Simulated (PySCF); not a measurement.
# A survey of 17O NMR shifts

PySCF calculation with shielding tensors at PBE0/pcSseg-1 (GIAO) and GFN2-xTB geometry; one computed conformer, one averaged value for each set of equivalent atoms, non-relativistic Hamiltonian, no solvent model.

Shieldings were converted by a linear fit to measured shifts: 17O (scatter 10.7 ppm rms, 12.2 ppm with the 3 outliers that the fit left out vs liquid water, solution or neat liquid). A few per cent of atoms miss by over 2 rms, more outside the fitted compound classes.

Problem. Give the 17O shifts of `OCC[SiH]1[SiH2][SiH2][SiH2][SiH2]1`, `C[Si@@H]1[Si@@H](C)[SiH2][Si@@H]1O[SiH3]`, `C=C[Si@H](C)S[SiH2]O`, `[SiH3]S[SiH2][C@@H]1CCO1`, `CC(=O)N(C)[SiH2]C[SiH3]`.

Solution. 
| compound | environment | δ (ppm) |
| --- | --- | --- |
| OCC[SiH]1[SiH2][SiH2][SiH2][SiH2]1 | alcohol oxygen | 29.7 |
| C[Si@@H]1[Si@@H](C)[SiH2][Si@@H]1O[SiH3] | oxygen bonded to 2 Si | -44.8 |
| C=C[Si@H](C)S[SiH2]O | oxygen bonded to Si, H | -17.5 |
| [SiH3]S[SiH2][C@@H]1CCO1 | ether oxygen | -16.2 |
| CC(=O)N(C)[SiH2]C[SiH3] | amide-type carbonyl oxygen | 370.7 |

Problem. Match the shifts 344.1, 258.8, 71.3, 5.8, -42.4 ppm to `O=[SH]/C=C\C([SiH3])[SiH3]`, `C[Si@@H]1C[SiH2]OCS1`, `O=C(F)c1sccc1[SiH3]`, `CCOc1cncs1`, `CCSc1cocn1`.

Solution. 344.1: O=C(F)c1sccc1[SiH3] (carbonyl oxygen); 258.8: CCSc1cocn1 (aromatic ring oxygen); 71.3: CCOc1cncs1 (ether oxygen); 5.8: C[Si@@H]1C[SiH2]OCS1 (oxygen bonded to C, Si, in a 6-membered ring); -42.4: O=[SH]/C=C\C([SiH3])[SiH3] (S=O oxygen).

Cost: 10 timed runs behind this (PBE0/pcSseg-1 NMR shielding; inputs of 14 to 22 atoms) needed 23 s to 2.5 min of wall time each (median 65 s), on one thread of various AMD EPYC, Arm Neoverse and Intel Xeon processors (where recorded). Some hosts were shared, so the times are rough.
